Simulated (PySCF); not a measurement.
**C3H12O4SiTi**

C3H12O4SiTi is a molecule, neutral, singlet. The structure, one conformer, was relaxed in the gas phase by PBE0-D3(BJ)/def2-SVP. No frequency run checks that it is a minimum.

SMILES: C[Si](C)(C)[O][Ti]([OH])([OH])[OH]

```xyz
21

C     0.299   -0.126   -2.239
Si    0.295   -0.847   -0.509
C    -1.402   -1.503   -0.066
C     1.618   -2.153   -0.303
O     0.649    0.411    0.557
Ti   -0.184    1.754    1.370
O     0.888    3.175    1.522
O    -0.753    1.188    2.972
O    -1.604    2.226    0.378
H     1.285    0.296   -2.488
H     0.048   -0.882   -3.000
H    -0.445    0.684   -2.301
H    -1.706   -2.331   -0.725
H    -2.149   -0.698   -0.155
H    -1.419   -1.865    0.974
H     1.625   -2.540    0.728
H     2.616   -1.738   -0.516
H     1.450   -3.002   -0.985
H     1.825    3.267    1.327
H    -1.273    1.663    3.626
H    -1.725    3.023   -0.145
```
Atom numbers follow the order of the file, from 1.

Shieldings: GIAO PBE0/pcSseg-1. Shifts are against computed references at the same level: C TMS (σ 184.4 ppm), H TMS (σ 31.27 ppm), Si TMS (σ 352.0 ppm). Core levels by delta-SCF with SCAN, pcX-2 on the ionised atom and pcseg-1 elsewhere, spin-free X2C (2p3/2 is the spin-free 2p value less a third of a first-order spin-orbit splitting); from the vacuum level, for chosen atoms.

Task: Give the shieldings and core levels atom by atom.

Result: 
```json
{"atoms": "C1", "bonded to": "1 Si + 3 H", "σ (ppm)": "183.3", "δ (ppm)": "1.1", "core level (eV)": "1s 289.81"}
{"atoms": "Si2", "bonded to": "3 C + 1 O", "σ (ppm)": "326.7", "δ (ppm)": "25.3", "core level (eV)": "2p3/2 106.31"}
{"atoms": "C3", "bonded to": "1 Si + 3 H", "σ (ppm)": "182.4", "δ (ppm)": "2.0", "core level (eV)": "1s 289.71"}
{"atoms": "C4", "bonded to": "1 Si + 3 H", "σ (ppm)": "183.5", "δ (ppm)": "0.9", "core level (eV)": "1s 289.80"}
{"atoms": "O5", "bonded to": "1 Si + 1 Ti", "σ (ppm)": "-62.4", "δ (ppm)": "-", "core level (eV)": "1s 536.64"}
{"atoms": "Ti6", "bonded to": "4 O", "σ (ppm)": "-182.4", "δ (ppm)": "-", "core level (eV)": "-"}
{"atoms": "O7", "bonded to": "1 Ti + 1 H", "σ (ppm)": "23.2", "δ (ppm)": "-", "core level (eV)": "-"}
{"atoms": "O8", "bonded to": "1 Ti + 1 H", "σ (ppm)": "22.2", "δ (ppm)": "-", "core level (eV)": "-"}
{"atoms": "O9", "bonded to": "1 Ti + 1 H", "σ (ppm)": "29.4", "δ (ppm)": "-", "core level (eV)": "-"}
{"atoms": "H10 H11 H12", "bonded to": "1 C", "σ (ppm)": "31.12", "δ (ppm)": "0.15", "core level (eV)": "-"}
{"atoms": "H13 H14 H15", "bonded to": "1 C", "σ (ppm)": "30.82", "δ (ppm)": "0.45", "core level (eV)": "-"}
{"atoms": "H16 H17 H18", "bonded to": "1 C", "σ (ppm)": "31.18", "δ (ppm)": "0.09", "core level (eV)": "-"}
{"atoms": "H19", "bonded to": "1 O", "σ (ppm)": "24.74", "δ (ppm)": "6.53", "core level (eV)": "-"}
{"atoms": "H20", "bonded to": "1 O", "σ (ppm)": "24.88", "δ (ppm)": "6.38", "core level (eV)": "-"}
{"atoms": "H21", "bonded to": "1 O", "σ (ppm)": "24.80", "δ (ppm)": "6.47", "core level (eV)": "-"}
```

Values are those of this one static structure, with the three H of a rotating XH3 group averaged; atoms that internal rotation interchanges would show their mean in an NMR spectrum.

Task: By CAM-B3LYP/def2-SVPD (TDDFT singlets, Tamm-Dancoff triplets, ionisation by delta-SCF), where does absorption start, and what does vertical ionisation take?

Result: The lowest singlet lies at 5.83 eV (f 0.003), the strongest of the first 6 at 6.48 eV (f 0.030), the lowest triplet at 5.63 eV; vertical ionisation takes 10.07 eV.

The 3 runs behind this took 12 min in all, one thread each of AMD EPYC 9R14 on a shared host, launched as `OMP_NUM_THREADS=1 python cluster_run.py task.json out`.
